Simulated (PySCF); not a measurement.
Work out the structure from these simulated measurements.

Elements present: C, H, N and Si. Monoisotopic mass: 139.0817 u.

- 1H NMR: chemical shifts (computed TMS as zero) by class: 4.18 (1 H), 2.65 (6 H), 1.92 (3 H), 1.79 (1 H), 1.26 (1 H), 0.44 (1 H) ppm [GIAO PBE0/pcSseg-1]
- Rotational structure: rotational constants A, B, C: 3.729, 0.561, 0.522 GHz [GFN2-xTB]
- NMR, other nuclei: isotropic shieldings of nuclei other than C and H, by class: 244 (1 N), 437 (1 Si) ppm [GIAO PBE0/pcSseg-1]
- Dipole: 1.64 D [PBE0/pcSseg-1]
- 13C NMR: chemical shifts (computed TMS as zero) by class: 88.7 (1 C), 76.8 (1 C), 43.8 (2 C), 12.2 (1 C), 6.2 (1 C), 5.3 (1 C) ppm [GIAO PBE0/pcSseg-1]

Electronic properties: PySCF, gas phase, density fitting. Levels stand in brackets. Isolated species at its GFN2-xTB geometry (one conformer only). Each NMR value is the plain mean over a class of atoms that symmetry, rotation or inversion makes alike.

Q: Which formula fits the mass and the elements?

A: C7H13NSi (calculated 139.0817). No other formula that holds each of these elements comes within 0.0003 u with a fitting electron parity and a possible valence count.

Q: Give a SMILES that accounts for the data.

A: Numbering: `[CH3:1][C:2]#[C:3][C@@H:4]1[CH2:5][Si@H:6]1[N:7]([CH3:8])[CH3:9]`. Its formula, C7H13NSi, gives 3 degrees of unsaturation: 1 ring and 2 π bonds in the structure found. 7 carbons fall into 6 classes; from least to most shielded: alkyne carbon [C3] (88.7 ppm), alkyne carbon [C2] (76.8 ppm), N-methyl carbon [C8/C9] (43.8 ppm, 2 C), ring sp3 carbon bound to silicon [C5] (12.2 ppm), ring sp3 carbon bound to silicon [C4] (6.2 ppm), propargylic carbon [C1] (5.3 ppm). Hydrogen classes from least to most shielded: 1 H on an SiH silicon, Si6 (4.18 ppm), 6 H on 2 N-methyl carbons, C8/C9 (2.65 ppm, a mean of values up to 0.6 ppm apart in this geometry), 3 H on a propargylic carbon, C1 (1.92 ppm), 1 H on an sp3 carbon bound to silicon, C4 (1.79 ppm), 1 H on an sp3 carbon bound to silicon, C5 (1.26 ppm), 1 H on an sp3 carbon bound to silicon, C5 (0.44 ppm). The other shieldings belong to: 244 ppm, silicon-bound nitrogen [N7]; 437 ppm, SiH silicon [Si6]. The optimised geometry has point group C1 and is an asymmetric top. Structure: `CC#C[C@H]1[Si@H](N(C)C)C1`. Computed isomers that give other values at the same levels: `C=C[C@@]1(N2CC2)CC[SiH2]1` (13C chemical shifts (computed TMS as zero) by class: 160.3 (1 C), 112.8 (1 C), 65.0 (1 C), 23.0 (1 C), 21.7 (2 C), 2.1 (1 C) ppm); `C#C[C@](C)(N[SiH3])C(=C)C` (13C chemical shifts (computed TMS as zero) by class: 152.8 (1 C), 124.4 (1 C), 93.2 (1 C), 80.4 (1 C), 55.4 (1 C), 34.1 (1 C), 19.0 (1 C) ppm); `CCc1cc(C)n([SiH3])c1` (13C chemical shifts (computed TMS as zero) by class: 137.4 (1 C), 135.3 (1 C), 125.3 (1 C), 117.7 (1 C), 25.2 (1 C), 21.9 (1 C), 15.5 (1 C) ppm). The assignments are read from this structure; whether some other isomer fits the data as well wasn't checked. The mirror image fits equally.

The values belong to the conformer `[CH3:1][C:2]#[C:3][C@@H:4]1[CH2:5][Si@H:6]1[N:7]([CH3:8])[CH3:9]`: C5–Si6–N7–C8 137°.

Cost: 4 timed runs behind this (PBE0/pcSseg-1 NMR shielding; inputs of 22 atoms) took 87 s to 2.6 min of wall time each, on one thread of Arm Neoverse N1 or Intel Xeon at 2.5 GHz. The hosts were shared with other jobs.
